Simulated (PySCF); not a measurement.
Spectrum to structure. Computed with PySCF, TDDFT CAM-B3LYP/def2-SVPD, vertical, gas phase, core orbitals frozen in the response. Geometries: GFN2-xTB, one conformer each.

| state | ν̃ (cm⁻¹) | f | main configurations (H = HOMO, L = LUMO) |
| --- | --- | --- | --- |
| S1 | 48690 | 0.0003 | H→L+1 (96%) |
| S2 | 53250 | 0.012 | H→L+4 (92%) |
| S3 | 54600 | 0.0063 | H-1→L (90%) |
| S4 | 55810 | 0.029 | H→L (63%), H-1→L+1 (23%) |
| S5 | 56650 | 0.148 | H-1→L+1 (71%), H→L (22%) |
| S6 | 59980 | 0.0017 | H-1→L+4 (53%), H-2→L+1 (43%) |
| S7 | 62070 | 0.011 | H-2→L (84%), H-1→L+2 (9%) |
| S8 | 62660 | 0.0003 | H-1→L+2 (73%), H-1→L+3 (11%), H-2→L (9%) |

Triplets computed (Tamm–Dancoff): 5.02, 5.43, 5.63 eV.

Orbital energies (eV): HOMO-3 -10.34, HOMO-2 -9.71, HOMO-1 -8.57, HOMO -8.45, LUMO 0.83, LUMO+1 1.59, LUMO+2 1.78.

**Question.** Which candidate is it?
A. `Cc1nn[nH]c1C`
B. `CC1=NN=CN1C`
C. `CC[C@]12C[C@H]1C2`

**Answer.** B. Its S1 lies at 6.04 eV; the nearest of the others has S1 at 5.71 eV. S1 is HOMO→LUMO+1 (96%). Löwdin shares by element: HOMO nitrogen 80% or more, carbon 16% or more; LUMO carbon 40% or more, hydrogen 20% or more (atoms not listed hold the other 40%). At the same level the other candidates give, for their lowest levels:
- `Cc1nn[nH]c1C`: 5.71 eV (f 0.009); 6.32 eV (f 0.149); 6.44 eV (f 0.001); 7.24 eV (f 0.000); 7.33 eV (f 0.014); T1 4.32 eV; HOMO -8.26, LUMO 0.99 eV
- `CC[C@]12C[C@H]1C2`: 6.87 eV (f 0.024); 7.22 eV (f 0.043); 7.54 eV (f 0.000); 7.64 eV (f 0.046); 8.34 eV (f 0.080); T1 6.72 eV; HOMO -8.17, LUMO 1.46 eV

Run times: 3 timed runs behind this (TDDFT CAM-B3LYP/def2-SVPD; inputs of 14 to 16 atoms) needed 48 to 94 s of wall time each, on one thread (processor not recorded).
